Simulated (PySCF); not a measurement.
Isomers of [C8H14OP]+.

All values: PBE0/pcSseg-1 (PySCF) at GFN2-xTB geometries, gas phase, one conformer each.

(1) Rank by the highest IAO charge on any atom, lowest value first.
A. `[CH:1]#[C:2][CH2:3][P+:4]1([CH3:5])[CH2:6][CH2:7][O:8][CH2:9][CH2:10]1` (charge +1) with C2–C3–P4–C5 62°, C3–P4–C6–C7 -163°, P4–C6–C7–O8 -8°, C6–C7–O8–C9 79°, C7–O8–C9–C10 -73°
B. `[CH:1]#[C:2][CH2:3][P@H+:4]([CH:5]=[CH2:6])[CH2:7][CH2:8][CH2:9][OH:10]` (charge +1) with C2–C3–P4–C5 -57°, C3–P4–C5–C6 116°, C3–P4–C7–C8 -45°, P4–C7–C8–C9 -59°, C7–C8–C9–O10 47°
C. `[O:1]=[C:2]1[CH2:3][CH2:4][PH+:5]([CH:6]2[CH2:7][CH2:8]2)[CH2:9][CH2:10]1` (charge +1) with C4–P5–C6–C7 -86°, O1–C2–C3–C4 109°, C2–C3–C4–P5 57°, C3–C4–P5–C6 -173°, P5–C6–C7–C8 -107°
D. `[CH3:1]/[CH:2]=[CH:3]\[PH+:4]1[CH2:5][CH2:6][C:7](=[O:8])[CH2:9][CH2:10]1` (charge +1) with C2–C3–P4–C5 -75°, C3–P4–C5–C6 -170°, P4–C5–C6–C7 58°, C5–C6–C7–O8 111°, C6–C7–C9–C10 67°
E. `[CH3:1][CH2:2][CH2:3][CH2:4][PH2+:5][c:6]1[cH:7][cH:8][cH:9][o:10]1` (charge +1) with C1–C2–C3–C4 -175°, C2–C3–C4–P5 -55°, C3–C4–P5–C6 -164°, C4–P5–C6–C7 -142°

(2) Rank by HOMO–LUMO gap, highest first.
A. `[CH3:1][CH2:2][CH2:3][CH2:4][PH2+:5][c:6]1[cH:7][cH:8][cH:9][o:10]1` (charge +1) with C1–C2–C3–C4 -175°, C2–C3–C4–P5 -55°, C3–C4–P5–C6 -164°, C4–P5–C6–C7 -142°
B. `[CH3:1]/[CH:2]=[CH:3]\[PH+:4]1[CH2:5][CH2:6][C:7](=[O:8])[CH2:9][CH2:10]1` (charge +1) with C2–C3–P4–C5 -75°, C3–P4–C5–C6 -170°, P4–C5–C6–C7 58°, C5–C6–C7–O8 111°, C6–C7–C9–C10 67°
C. `[CH2:1]=[C:2]([CH3:3])[PH+:4]1[CH2:5][CH2:6][C:7](=[O:8])[CH2:9][CH2:10]1` (charge +1) with C1–C2–P4–C5 118°, C2–P4–C5–C6 176°, P4–C5–C6–C7 -58°, C5–C6–C7–O8 -112°, C6–C7–C9–C10 -67°
D. `[O:1]=[C:2]1[CH2:3][CH2:4][PH+:5]([CH:6]2[CH2:7][CH2:8]2)[CH2:9][CH2:10]1` (charge +1) with C4–P5–C6–C7 -86°, O1–C2–C3–C4 109°, C2–C3–C4–P5 57°, C3–C4–P5–C6 -173°, P5–C6–C7–C8 -107°
E. `[CH:1]#[C:2][CH2:3][P+:4]1([CH3:5])[CH2:6][CH2:7][O:8][CH2:9][CH2:10]1` (charge +1) with C2–C3–P4–C5 62°, C3–P4–C6–C7 -163°, P4–C6–C7–O8 -8°, C6–C7–O8–C9 79°, C7–O8–C9–C10 -73°
F. `[CH:1]#[C:2][CH2:3][P@H+:4]([CH:5]=[CH2:6])[CH2:7][CH2:8][CH2:9][OH:10]` (charge +1) with C2–C3–P4–C5 -57°, C3–P4–C5–C6 116°, C3–P4–C7–C8 -45°, P4–C7–C8–C9 -59°, C7–C8–C9–O10 47°

(3) Rank by the lowest Hirshfeld charge on any atom, lowest value first.
A. `[O:1]=[C:2]1[CH2:3][CH2:4][PH+:5]([CH:6]2[CH2:7][CH2:8]2)[CH2:9][CH2:10]1` (charge +1) with C4–P5–C6–C7 -86°, O1–C2–C3–C4 109°, C2–C3–C4–P5 57°, C3–C4–P5–C6 -173°, P5–C6–C7–C8 -107°
B. `[CH:1]#[C:2][CH2:3][P+:4]1([CH3:5])[CH2:6][CH2:7][O:8][CH2:9][CH2:10]1` (charge +1) with C2–C3–P4–C5 62°, C3–P4–C6–C7 -163°, P4–C6–C7–O8 -8°, C6–C7–O8–C9 79°, C7–O8–C9–C10 -73°
C. `[CH3:1]/[CH:2]=[CH:3]\[P@@H+:4]1[CH2:5][CH:6]=[C:7]([O:8][CH3:9])[CH2:10]1` (charge +1) with C2–C3–P4–C5 -73°, C6–C7–O8–C9 2°, C3–P4–C5–C6 -98°, P4–C5–C6–C7 -13°, C6–C7–C10–P4 13°, C3–P4–C10–C7 102°
D. `[CH:1]#[C:2][CH2:3][P@H+:4]([CH:5]=[CH2:6])[CH2:7][CH2:8][CH2:9][OH:10]` (charge +1) with C2–C3–P4–C5 -57°, C3–P4–C5–C6 116°, C3–P4–C7–C8 -45°, P4–C7–C8–C9 -59°, C7–C8–C9–O10 47°

Results:

(1) E (+0.939 e), D (+1.050 e), C (+1.067 e), B (+1.096 e), A (+1.220 e).

(2) E (8.30 eV), F (6.88 eV), D (6.44 eV), A (6.09 eV), C (5.85 eV), B (5.58 eV).

(3) A (-0.187 e), D (-0.155 e), B (-0.127 e), C (-0.096 e).

All values together:

```csv
SMILES,HOMO (eV),LUMO (eV),lowest IAO charge (e),highest IAO charge (e),lowest Hirshfeld charge (e),highest Hirshfeld charge (e)
C=C(C)[PH+]1CCC(=O)CC1,-11.12,-5.27,-0.463 (C),+1.042 (P),-0.186 (O),+0.457 (P)
C#CC[P+]1(C)CCOCC1,-11.90,-3.60,-0.635 (C),+1.220 (P),-0.127 (C),+0.477 (P)
C/C=C\[PH+]1CCC(=O)CC1,-11.05,-5.47,-0.463 (C),+1.050 (P),-0.187 (O),+0.454 (P)
C=CC[PH+]1CCC(=O)CC1,-11.13,-4.68,-0.464 (C),+1.049 (P),-0.186 (O),+0.467 (P)
O=C1CC[PH+](C2CC2)CC1,-11.10,-4.66,-0.465 (C),+1.067 (P),-0.187 (O),+0.466 (P)
CCCC[PH2+]c1ccco1,-11.26,-5.17,-0.456 (C),+0.939 (P),-0.104 (C),+0.460 (P)
CC[P@+]1(C)C=CC(OC)=C1,-11.12,-6.10,-0.635 (C),+1.220 (P),-0.150 (C),+0.464 (P)
C/C=C\[P@@H+]1CC=C(OC)C1,-10.52,-5.34,-0.478 (C),+1.051 (P),-0.096 (C),+0.466 (P)
C#CC[P@H+](C=C)CCCO,-11.57,-4.68,-0.572 (O),+1.096 (P),-0.155 (O),+0.444 (P)
```

Conformers: `[CH2:1]=[C:2]([CH3:3])[PH+:4]1[CH2:5][CH2:6][C:7](=[O:8])[CH2:9][CH2:10]1` (charge +1) with C1–C2–P4–C5 118°, C2–P4–C5–C6 176°, P4–C5–C6–C7 -58°, C5–C6–C7–O8 -112°, C6–C7–C9–C10 -67°; `[CH:1]#[C:2][CH2:3][P+:4]1([CH3:5])[CH2:6][CH2:7][O:8][CH2:9][CH2:10]1` (charge +1) with C2–C3–P4–C5 62°, C3–P4–C6–C7 -163°, P4–C6–C7–O8 -8°, C6–C7–O8–C9 79°, C7–O8–C9–C10 -73°; `[CH3:1]/[CH:2]=[CH:3]\[PH+:4]1[CH2:5][CH2:6][C:7](=[O:8])[CH2:9][CH2:10]1` (charge +1) with C2–C3–P4–C5 -75°, C3–P4–C5–C6 -170°, P4–C5–C6–C7 58°, C5–C6–C7–O8 111°, C6–C7–C9–C10 67°; `[CH2:1]=[CH:2][CH2:3][PH+:4]1[CH2:5][CH2:6][C:7](=[O:8])[CH2:9][CH2:10]1` (charge +1) with C1–C2–C3–P4 -114°, C2–C3–P4–C5 62°, C3–P4–C5–C6 174°, P4–C5–C6–C7 -57°, C5–C6–C7–O8 -110°, C6–C7–C9–C10 -69°; `[O:1]=[C:2]1[CH2:3][CH2:4][PH+:5]([CH:6]2[CH2:7][CH2:8]2)[CH2:9][CH2:10]1` (charge +1) with C4–P5–C6–C7 -86°, O1–C2–C3–C4 109°, C2–C3–C4–P5 57°, C3–C4–P5–C6 -173°, P5–C6–C7–C8 -107°; `[CH3:1][CH2:2][CH2:3][CH2:4][PH2+:5][c:6]1[cH:7][cH:8][cH:9][o:10]1` (charge +1) with C1–C2–C3–C4 -175°, C2–C3–C4–P5 -55°, C3–C4–P5–C6 -164°, C4–P5–C6–C7 -142°; `[CH3:1][CH2:2][P@+:3]1([CH3:4])[CH:5]=[CH:6][C:7]([O:8][CH3:9])=[CH:10]1` (charge +1) with C1–C2–P3–C4 -64°, C6–C7–O8–C9 180°; `[CH3:1]/[CH:2]=[CH:3]\[P@@H+:4]1[CH2:5][CH:6]=[C:7]([O:8][CH3:9])[CH2:10]1` (charge +1) with C2–C3–P4–C5 -73°, C6–C7–O8–C9 2°, C3–P4–C5–C6 -98°, P4–C5–C6–C7 -13°, C6–C7–C10–P4 13°, C3–P4–C10–C7 102°; `[CH:1]#[C:2][CH2:3][P@H+:4]([CH:5]=[CH2:6])[CH2:7][CH2:8][CH2:9][OH:10]` (charge +1) with C2–C3–P4–C5 -57°, C3–P4–C5–C6 116°, C3–P4–C7–C8 -45°, P4–C7–C8–C9 -59°, C7–C8–C9–O10 47°.

Time and hardware: 9 timed runs behind this (PBE0/pcSseg-1 NMR shielding; inputs of 24 atoms) needed 50 s to 4.2 min of wall time each (median 74 s), on one thread of Arm Neoverse V1 (where recorded). Some hosts were shared with other jobs, which can slow a run.
